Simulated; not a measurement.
Values are calculated unless marked as measured or tabulated.
Q: Species: Bk III. Configuration: [Hg] 5f9 6p5.5 6f0.5 (fractional occupations, a model configuration). Level of theory: scalar-relativistic Kohn-Sham, PW91, spin-unpolarised, spherical densities, finite nucleus; Fermi nuclear charge, rms radius 5.82 fm (estimated from 0.836 A^(1/3) + 0.57 fm) (a radial shooting solver on a logarithmic mesh with Libxc functionals). Some entries of the table are withheld. Estimate them.

orbital  occ.  eigenvalue (hartree)  <1/r> (bohr^-1)  r(max) (bohr)
1s          2             -4854.053            135.3       0.007360
2s          2             -927.0757            31.93        0.04444
2p          6             -755.6014            25.86        0.03857
3s          2             -238.4957            11.71         0.1262
3p          6             -191.4704            10.02            (1)
3d         10                   (2)            9.237         0.1068
4s          2             -63.07528              (3)         0.2803
4p          6             -47.74188            4.448         0.3021
4d         10             -33.42566            4.016         0.3047
4f         14             -18.67294            3.677         0.2619
5s          2             -14.80100            2.355         0.5742
5p          6                   (4)            2.013         0.6408
5d         10              -5.12516            1.684         0.7174
6s          2              -2.66055           0.9983          1.211
6p        5.5              -1.52483              (5)          1.465
5f          9              -0.79108            1.113         0.8965
7s          0              -0.63275           0.3863          2.937
6d          0              -0.58079           0.4904          2.102
7p          0              -0.42680           0.2914          3.821
6f        0.5              -0.20203           0.1831          5.947

A: 
(1) 3p r(max) (bohr): 0.1303
(2) 3d eigenvalue (hartree): -153.8475
(3) 4s <1/r> (bohr^-1): 5.128
(4) 5p eigenvalue (hartree): -9.93746
(5) 6p <1/r> (bohr^-1): 0.7791

Run time: the calculation behind this took 0.19 s of wall time on one thread (processor not recorded).
